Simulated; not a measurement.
Reactions of CH$_{2}$BrNSi (`Br[SiH]1C=N1`).

Isolated molecules relaxed with PBE0-D4/def2-TZVP; ΔE leaves out vibrations. CCSD(T)/CBS is the MP2 limit (def2-TZVPP, def2-QZVPP) plus CCSD(T) − MP2 in def2-TZVPP, frozen cores. This one scheme is used for every species, atoms too. Functionals use def2-TZVPP. B3LYP here is the variant with VWN-RPA as its local correlation; programs differ in this. Open shells (•) are unrestricted, without spin–orbit coupling. Spin–orbit coupling would lower the free atoms: a little for C, Si; clearly for Br. Bonds to Br are less sure, by a few kJ/mol each and by 10 to 20 or more in all where they break to atoms, as the def2 sets lack core-valence functions. Scalar relativity is left out up to krypton. One conformer a species, not always the lowest.

```csv
reaction,r2SCAN-D4 (kJ/mol),B2PLYP (kJ/mol),B3LYP-D4 (kJ/mol),PBE-D4 (kJ/mol),CCSD(T)/CBS(def2) (kJ/mol)
`Br[SiH]1C=N1` + H₂O → `O[SiH]1C=N1` + HBr,-6,-12,-10,1,-4
`Br[SiH]1C=N1` → Br• + C• + 2 H• + N• + Si•,2110,2073,2093,2181,2103
`Br[SiH]1C=N1` + H–F → `F[SiH]1C=N1` + HBr,-40,-46,-43,-30,-36
`Br[SiH]1C=N1` + `C[SiH3]` → `C[SiH2][SiH]1C=N1` + HBr,82,88,83,70,86
`Br[SiH]1C=N1` + CH₃OH → `CO[SiH]1C=N1` + HBr,-1,-6,-6,6,-2
`Br[SiH]1C=N1` + `C=N` → `N=C[SiH]1C=N1` + HBr,91,93,90,85,96
`Br[SiH]1C=N1` + NH₃ → `N[SiH]1C=N1` + HBr,35,30,30,39,34
```

Largest T1 diagnostic: 0.016, for `N=C[SiH]1C=N1`.

Wall times of runs on species here (2 to 12 atoms): PBE-D4/def2-TZVPP single point (14 runs), 0.2 to 3.3 s each; PBE0-D4/def2-TZVP vibrational analysis (12 runs), 0.8 s to 2.8 min each. They ran on 2 to 4 threads of various AMD EPYC, Arm Neoverse and Intel Xeon processors (where recorded). Some hosts were shared, so the times are rough. The program was a development build.
